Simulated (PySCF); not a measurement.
C3H10NOSi2 (doublet state).
Structure used (GFN2-xTB), in Å, numbered top down from 1:
```xyz
17
C3H10NOSi2 angstrom
C     -1.8623    1.3619    0.4081
C     -1.6717    0.0900   -0.2668
C     -1.2206   -1.0699    0.6763
Si     0.2728   -1.1530   -0.5034
N      1.8273   -0.7127    0.0832
Si     2.3020    0.8020    0.7933
O     -0.5467    0.1108   -1.1663
H     -1.0081    1.9693    0.6324
H     -2.8292    1.6417    0.7765
H     -2.5594   -0.2061   -0.8354
H     -1.0306   -0.7258    1.6886
H     -1.9249   -1.8940    0.7075
H      0.3769   -2.3234   -1.3656
H      2.5215   -1.4363    0.0424
H      1.5291    1.0445    2.0182
H      2.0968    1.8918   -0.1593
H      3.7204    0.6213    1.1099
```

The hyperfine couplings belong to this conformer and change with its torsions.

Identity: `O1[Si@H](C[C@H]1[CH2])N[SiH3]` [radical].

Theory: UKS B3LYP, pcH-1 on C H N O Si, non-relativistic, mean-field spin-orbit, GIAO (PySCF). The structure is a single GFN2-xTB conformer in the gas phase; no vibrational or solvent corrections. The geometry wasn't refined by DFT: couplings that depend on bond lengths, twists or pyramidal angles can differ widely from those at the functional's own minimum. The SCF solution wasn't tested for stability.

Question: Match the computed a_iso(13C) values +88.4, +74.1, -35.7 MHz with the sites C1; C2; C3.

Answer: 
```tsv
site	a_iso (MHz)	ρ(0) (bohr⁻³)	position	distance from C1 (Å)	spin population	largest |T| (MHz)
C1	+88.4	+0.0787	largest spin population	0.00	+1.06	159.3
C2	-35.7	-0.0317	1 bond from C1	1.45	-0.08	3.5
C3	+74.1	+0.0659	2 bonds from C1	2.53	+0.07	15.9
```

ρ(0) is the spin density at the nucleus and T the dipolar tensor; a_iso includes a spin–orbit part; entries for several nuclei are means. The Mulliken spin populations are largest on C1 (+1.06), C2 (-0.08) and C3 (+0.07). No atom but C1 exceeds +0.15. The positive populations add up to 1.17 and the negative ones to -0.17, together 2S = 1. The angles at C1 add up to 359.6°, so it is planar; its axial dipolar tensor and the negative couplings of its protons fit spin in a p orbital normal to that plane.

Examples of negative spin density at the nucleus (bohr⁻³): C2 (-0.0317), H8/H9 (-0.0139) and Si4 (-0.0021).

Nuclei that the bonding pattern makes equivalent are averaged, as if the motion that swaps them (rotation, inversion, ring flip) were fast.

The PySCF run behind this (17 atoms in its input) took 2 min of wall time on one thread of Arm Neoverse V1, with a peak memory of 1 GiB. The host was shared with other jobs.
